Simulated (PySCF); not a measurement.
**H₃OSi, SMILES `[O+][SiH3]` (charge 1, multiplicity 3)**

These are B3LYP-D3(BJ)/def2-TZVP run with PySCF values and carry that method's errors.

```yaml
highest_occupied_spin_orbital: -17.40 eV
total_energy: -366.1279 Ha
cost: around 23 core-seconds (rough)
```

Bonded distances (Å): O1–Si2 1.698, Si2–H3 1.501, Si2–H4 1.502, Si2–H5 1.502. Bond angles (°): O1–Si2–H3 100.7, O1–Si2–H4 100.6, O1–Si2–H5 100.6, H3–Si2–H4 116.7, H3–Si2–H5 116.7, H4–Si2–H5 116.6.
Charge +1, spin multiplicity 3.
